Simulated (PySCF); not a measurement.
Magnetic shielding above rings: a mixed set.

Definitions: NICS(0) = −σiso at the ring centroid; NICS(1) = −σiso and NICS(1)zz = −σzz at ±1 Å along the ring normal z. Level: GIAO PBE0/pcSseg-1 (PySCF, non-relativistic, gas phase) on the GFN2-xTB geometries, one conformer each. Atom numbers follow the mapped SMILES.

Question: Order these rings by mean NICS(1)zz, lowest (most negative) first (ppm).
A. ring Si2–C3–C4–C6 in `[SiH3:1][Si@@H:2]1[CH:3]=[C:4]([Cl:5])[CH2:6]1`
B. ring C2–C3–Si6 in `[CH2:1]=[C:2]1[C@@H:3]([O:4][CH3:5])[Si@H:6]1[S:7][CH3:8]`
C. ring C1–C2–C3–N4–C10 in `[cH:1]1[cH:2][cH:3][n:4]([SiH2:5][CH2:6][CH:7]2[CH2:8][CH2:9]2)[cH:10]1`
D. ring C5–C6–C7–N8–C9–C10 in `[CH3:1][Si:2]([CH3:3])([CH3:4])[c:5]1[cH:6][cH:7][n:8][cH:9][cH:10]1`
E. ring Si4–O5–C6–C7–S8 in `[CH3:1]/[CH:2]=[CH:3]/[Si@@H:4]1[O:5][CH2:6][CH2:7][S:8]1`
F. ring P2–C4–C5–C8–C9 in `[CH2:1]=[P@@:2]1([CH3:3])[CH:4]=[C:5]([O:6][CH3:7])[CH2:8][CH2:9]1`
G. ring P3–C4–C5–C6–C8–C9 in `[CH3:1][CH2:2][P:3]1[CH2:4][CH2:5][C:6](=[O:7])[CH2:8][CH2:9]1`

Answer: C (-31.0), D (-28.1), B (-10.6), E (-3.9), F (-1.5), A (1.6), G (3.7).

| SMILES | ring | NICS(0) | NICS(1) | NICS(1)zz | HOMA | rms pucker (Å) | ring atoms with four or more neighbours |
| --- | --- | --- | --- | --- | --- | --- | --- |
| c1ccn([SiH2]CC2CC2)c1 | 5-membered ring with N; formal bonds all aromatic | -13.0 | -11.0 | -31.0 | 0.84 | 0.00 | 0 |
| C[Si](C)(C)c1ccncc1 | 6-membered ring with N; formal bonds all aromatic | -6.7 | -11.2 | -28.1 | 0.99 | 0.00 | 0 |
| C=C1[C@@H](OC)[Si@H]1SC | 3-membered ring with Si; formal bonds all single | -11.0 | -6.5 | -10.6 | – | 0.00 | 2 |
| C/C=C/[Si@@H]1OCCS1 | 5-membered ring with O, S and Si; formal bonds all single | -8.2 | -3.9 | -3.9 | – | 0.19 | 3 |
| C=[P@@]1(C)C=C(OC)CC1 | 5-membered ring with P; formal bonds 1 double, 4 single | -4.4 | -3.3 | -1.5 | – | 0.12 | 3 |
| [SiH3][Si@@H]1C=C(Cl)C1 | 4-membered ring with Si; formal bonds 1 double, 3 single | -2.4 | -2.7 | 1.6 | – | 0.01 | 2 |
| CCP1CCC(=O)CC1 | 6-membered ring with P; formal bonds all single | -1.5 | -2.1 | 3.7 | – | 0.29 | 4 |

NICS(0) gives another order. The isotropic NICS(1) gives another order. HOMA uses Krygowski's 1993 parameters; it is left out where a ring has a four-coordinate atom, a triple bond, no multiple bond or a kind of bond without parameters. NICS(1) and NICS(1)zz are means over the two faces.

Time and hardware: 7 timed runs behind this (PBE0/pcSseg-1 NMR shielding; inputs of 13 to 23 atoms) took 17 s to 2.3 min of wall time each (median 67 s), on one thread of various AMD EPYC and Arm Neoverse processors (where recorded). Some hosts were shared, so the times are rough.
